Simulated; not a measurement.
Reactions of CH9NSi2 (`[SiH3]CN[SiH3]`).

Program: an electronic-structure code. Geometries: PBE0-D4/def2-TZVP. ΔE: electronic, gas phase. CCSD(T)/CBS adds triple-zeta CCSD(T) − MP2 to the extrapolated MP2 energy (def2 sets, frozen cores). This one scheme is used for every species. DFT in def2-TZVPP. Elements past krypton have def2 core potentials. For In, Se, Sn outer-core shells are correlated without core-valence functions, which leaves a few kJ/mol of doubt a bond. Scalar relativity is left out up to krypton. Each species was taken in one conformer, which may not be the lowest.

```tsv
reaction	ωB97M-V (kJ/mol)	ωB97X-V (kJ/mol)	r2SCAN-D4 (kJ/mol)	CCSD(T)/CBS(def2) (kJ/mol)
`[SiH3]CN[SiH3]` + H₂ → `CN[SiH3]` + SiH₄	-34	-37	-33	-34
`[SiH3]CN[SiH3]` + `CC[Si]O` → `CC[Si]O[SiH3]` + `CN[SiH3]`	-104	-105	-103	-107
`[SiH3]CN[SiH3]` + `O[SiH2]O` → `O[SiH2]OC[SiH3]` + `N[SiH3]`	26	24	25	28
`[SiH3]CN[SiH3]` + `N[SiH2][SeH]` → `[SiH3]N[SiH2][SeH]` + `CN[SiH3]`	-66	-66	-65	-68
`[SiH3]CN[SiH3]` + `[OH][Sn][F]` → `[F][Sn][O][SiH3]` + `NC[SiH3]`	-66	-67	-64	-67
`[SiH3]CN[SiH3]` + `[CH3][In]([CH3])[OH]` → `[CH3][In]([CH3])[O][SiH3]` + `NC[SiH3]`	-66	-67	-67	-68
`[SiH3]CN[SiH3]` + `[SH][SnH3]` → `[SiH3][SnH2][SH]` + `CN[SiH3]`	-39	-41	-45	-47
`[SiH3]CN[SiH3]` + `C=N` → `C=NCN[SiH3]` + SiH₄	19	16	16	19
`[SiH3]CN[SiH3]` → `NC[SiH3]` + `[SiH2]`	276	290	299	281
`[SiH3]CN[SiH3]` + `C=CS` → `C=CSC[SiH3]` + `N[SiH3]`	-43	-41	-46	-46
```

Largest T1 diagnostic: 0.018, for `[OH][Sn][F]`.

Wall times of runs on species here (2 to 14 atoms): PBE0-D4/def2-TZVPP single point (23 runs), 0.05 to 6.5 s each on 2 to 4 threads, plus one NVIDIA H100 GPU for one of the runs; PBE0-D4/def2-TZVP vibrational analysis (18 runs), 0.15 s to 5.4 min each on 2 to 4 threads, plus one NVIDIA H100 GPU for one of the runs. They ran on various AMD EPYC, Arm Neoverse and Intel Xeon processors (where recorded). Some hosts and some GPUs were shared, and the program was a development build.
